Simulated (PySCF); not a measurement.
**What settings do to a single point of [Tl(SH)2]+**

The sound run of [Tl(SH)2]+ (singlet) uses PySCF 2.14.0, RKS TPSS, Tl def2-SVP with ECP60, S def2-SVP, H def2-SVP; non-relativistic Hamiltonian with scalar-relativistic core potentials where named; density fitting; no spin-orbit coupling, grid (50, 194), threshold 1e-8 Eh and 55 cycles, at the relaxed geometry:

```xyz
5

Tl   -0.2449    0.0000    0.0000
S    -0.3005    0.0764    2.4140
H     0.6645    1.0411    2.4512
S    -0.3005   -0.0764   -2.4140
H     0.6645   -1.0411   -2.4512
```

There Tl1 has a Mulliken charge of 0.63 e and the dipole about the centre of mass is 1.50 D. Each run below changes one thing and starts from free metal ions and neutral atoms unless it says otherwise; with 55 cycles, smearing, a level shift and second-order steps follow where DIIS fails, and their cycles count. Energy shifts count from the sound run.

```json
{"change": "S4 put 0.5 Å from Tl1, limit 97 cycles", "outcome": "converged", "cycles": "11", "energy shift (eV)": "2057.18", "largest force component (eV/Å)": "12049.37", "charge on Tl1 (e)": "1.44", "dipole about the centre of mass (D)": "2.23"}
{"change": "grid (10, 14)", "outcome": "converged", "cycles": "9", "energy shift (eV)": "10.87", "largest force component (eV/Å)": "10.38", "charge on Tl1 (e)": "0.62", "dipole about the centre of mass (D)": "1.36"}
{"change": "all coordinates × 1.05", "outcome": "converged", "cycles": "8", "energy shift (eV)": "0.22", "largest force component (eV/Å)": "1.01", "charge on Tl1 (e)": "0.67", "dipole about the centre of mass (D)": "1.54"}
```

Problem. How does the run with this change end: start from a density of up to 30 smeared cycles (not counted)?

Solution. outcome converged, cycles 7, energy shift (eV) 0.0000, largest force component (eV/Å) 0.01, charge on Tl1 (e) 0.63, dipole about the centre of mass (D) 1.50.

Unsound on purpose, so not properties of the compound: S4 put 0.5 Å from Tl1, limit 97 cycles; grid (10, 14).

Forces carry noise of the integration grid, about 0.01 to 0.03 eV/Å.

No frequency check is given that shows the relaxed geometry to be a minimum.

Time and hardware: 6 timed runs behind this (inputs of 5 atoms) took 2.1 to 76 s of wall time each (median 4.5 s), on 2 threads of Intel Xeon Platinum 8259CL (Skylake/Cascade Lake). The hosts were shared with other jobs.
